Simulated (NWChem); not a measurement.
System: CH7InO; SMILES of its parts O.[CH3][InH2]

```xyz
10

In    -0.3593     0.1539    -0.0002
H     -1.1805    -0.2183     1.5027
H     -1.1925    -0.2254    -1.4939
C      1.3563     1.4810    -0.0018
H      1.0236     2.5242     0.1164
H      1.9162     1.4057    -0.9452
H      2.0315     1.2448     0.8340
O      0.7467    -2.0151    -0.0019
H      0.4651    -2.5110     0.7770
H      0.4285    -2.5254    -0.7570
```
Atoms are numbered in this order, from 1.

All runs: NWChem. Coordinates come from a PBE0/def2-SVP optimisation. def2 effective core potentials on In; no spin-orbit coupling.

Q: Estimate the computed values for PW6B95/def2-SVP. Quantities: highest occupied level (eV); orbital gap (eV); dipole (D).

A: The highest occupied level (eV) comes out as -7.00. The orbital gap (eV) comes out as 6.61 and the dipole (D) is 3.37.
